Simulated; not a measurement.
Results of a calculation; reference values are marked as such.
Ionisation ladder of nobelium, from No XXIII to No XLIV. Each ion is in the ground configuration listed by NIST, and IE = E(next ion) - E(this ion). Code: a radial shooting solver on a logarithmic mesh with Libxc functionals. Model: non-relativistic Kohn-Sham, PBE, spin-polarised, spherical densities, point nucleus; open shells are filled with parallel spins first (spin-orbit coupling, left out, can overturn this in heavy ions); relativity is left out, which matters for an element this heavy.

\begin{tabular}{lrrrrrrr}
species & configuration & E (hartree) & IE, Delta-SCF (eV) & <r> HOMO (bohr) & IE, NIST (eV) & kind & error (eV) \\ \hline
No XXIII & [Hg] & -32625.5990 & 446.55 & 1.08 & 496 & theory & -49.4 \\
No XXIV & [Xe] 4f14 5d10 6s1 & -32609.1884 & 468.48 & 1.08 & 520 & theory & -51.5 \\
No XXV & [Xe] 4f14 5d10 & -32591.9722 & 712.02 & 0.657 & 701 & theory & +11.0 \\
No XXVI & [Xe] 4f14 5d9 & -32565.8061 & 745.59 & 0.652 & 734 & theory & +11.6 \\
No XXVII & [Xe] 4f14 5d8 & -32538.4062 & 779.42 & 0.647 & 768 & theory & +11.4 \\
No XXVIII & [Xe] 4f14 5d7 & -32509.7631 & 813.47 & 0.642 & 805 & theory & +8.5 \\
No XXIX & [Xe] 4f14 5d6 & -32479.8686 & 847.69 & 0.637 & 840 & theory & +7.7 \\
No XXX & [Xe] 4f14 5d5 & -32448.7165 & 891.31 & 0.632 & 875 & theory & +16.3 \\
No XXXI & [Xe] 4f14 5d4 & -32415.9614 & 926.86 & 0.627 & 934 & theory & -7.1 \\
No XXXII & [Xe] 4f14 5d3 & -32381.8997 & 962.65 & 0.623 & 969 & theory & -6.3 \\
No XXXIII & [Xe] 4f14 5d2 & -32346.5229 & 998.64 & 0.619 & 1010 & theory & -11.4 \\
No XXXIV & [Xe] 4f14 5d1 & -32309.8237 & 1034.8 & 0.614 & 1045 & theory & -10.2 \\
No XXXV & [Xe] 4f14 & -32271.7966 & 1197.6 & 0.594 & 1220 & theory & -22.4 \\
No XXXVI & [Kr] 4d10 4f14 5s2 5p5 & -32227.7847 & 1234.7 & 0.591 & 1260 & theory & -25.3 \\
No XXXVII & [Kr] 4d10 4f14 5s2 5p4 & -32182.4107 & 1271.6 & 0.588 & 1300 & theory & -28.4 \\
No XXXVIII & [Kr] 4d10 4f14 5s2 5p3 & -32135.6792 & 1318.1 & 0.584 & 1350 & theory & -31.9 \\
No XXXIX & [Kr] 4d10 4f14 5s2 5p2 & -32087.2402 & 1356.0 & 0.581 & 1500 & theory & -144.0 \\
No XL & [Kr] 4d10 4f14 5s2 5p1 & -32037.4070 & 1393.8 & 0.578 & 1550 & theory & -156.2 \\
No XLI & [Kr] 4d10 4f14 5s2 & -31986.1850 & 1502.7 & 0.569 & 1680 & theory & -177.3 \\
No XLII & [Kr] 4d10 4f14 5s1 & -31930.9616 & 1544.8 & 0.566 & 1730 & theory & -185.2 \\
No XLIII & [Kr] 4d10 4f14 & -31874.1928 & 2119.0 & 0.279 & 1920 & theory & +199.0 \\
No XLIV & [Kr] 4d10 4f13 & -31796.3220 & 2196.5 & 0.277 & 2010 & theory & +186.5 \\
\end{tabular}

Reference values: NIST Atomic Spectra Database (exp. = measured, semi-emp. = semi-empirical, theory = theoretical value adopted there). The ionisation energy per charge of the ion left behind rises most, in proportion, at No XXV ([Xe] 4f14 5d10), from 19.520 to 28.481 eV. Relativity is left out here, which matters for elements this heavy. Open shells are spherical and high-spin; term and fine-structure splittings are not resolved.

Time and hardware: 23 timed runs behind this took 0.15 to 0.21 s of wall time each (median 0.19 s), on one thread (processor not recorded).
